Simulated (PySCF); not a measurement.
# What settings do to a single point of [Pb(CN)3]−

The sound run of [Pb(CN)3]− (singlet) uses PySCF 2.14.0, RKS B3LYP, Pb def2-SVP with ECP60, C def2-SVP, N def2-SVP; non-relativistic Hamiltonian with scalar-relativistic core potentials where named; density fitting; no spin-orbit coupling, grid (50, 194), threshold 1e-8 Eh and 55 cycles, at the relaxed geometry:

```xyz
7

Pb    0.3591    1.2192    0.0000
C    -0.4195   -0.2086    1.7242
N    -0.8773   -0.7479    2.6516
C    -0.4195   -0.2086   -1.7242
N    -0.8773   -0.7479   -2.6516
C     2.5317    0.2720    0.0000
N     3.6659   -0.0007    0.0000
```

There Pb1 has a Mulliken charge of 0.51 e and the dipole about the centre of mass is 8.01 D. Each run below changes one thing and starts from free metal ions and neutral atoms unless it says otherwise; with 55 cycles, smearing, a level shift and second-order steps follow where DIIS fails, and their cycles count. Energy shifts count from the sound run.

| change | outcome | cycles | energy shift (eV) | largest force component (eV/Å) | charge on Pb1 (e) | dipole about the centre of mass (D) |
| --- | --- | --- | --- | --- | --- | --- |
| threshold 1e-06 | converged | 11 | 0.0000 | 0.01 | 0.51 | 8.01 |
| start from a density of up to 30 smeared cycles (not counted) | converged | 7 | 0.0000 | 0.01 | 0.51 | 8.01 |

(1) One further run converged with energy shift (eV) 222.37, largest force component (eV/Å) 960.30, charge on Pb1 (e) 1.34, dipole about the centre of mass (D) 9.81. Which change was it?
A. N7 put 0.8 Å from Pb1, limit 76 cycles
B. spin (2S) set to 1, limit 85 cycles
C. all coordinates × 1.12

(2) And the other changes listed?

Unsound on purpose, so not properties of the compound: N7 put 0.8 Å from Pb1, limit 76 cycles.

Forces carry noise of the integration grid, about 0.01 to 0.03 eV/Å.

No frequency check is given that shows the relaxed geometry to be a minimum.

## Answers

(1) A.

(2) 
| change | outcome | cycles | energy shift (eV) | largest force component (eV/Å) | charge on Pb1 (e) | dipole about the centre of mass (D) |
| --- | --- | --- | --- | --- | --- | --- |
| all coordinates × 1.12 | converged | 13 | 3.22 | 10.29 | 0.73 | 10.78 |
| spin (2S) set to 1, limit 85 cycles | refused | – | – | – | – | – |

Time and hardware: 7 of the runs behind this (PySCF; inputs of 7 atoms) needed 3.5 s to 1.8 min of wall time each (median 4.6 s), on 2 threads of Arm Neoverse V1. The hosts were shared with other jobs.
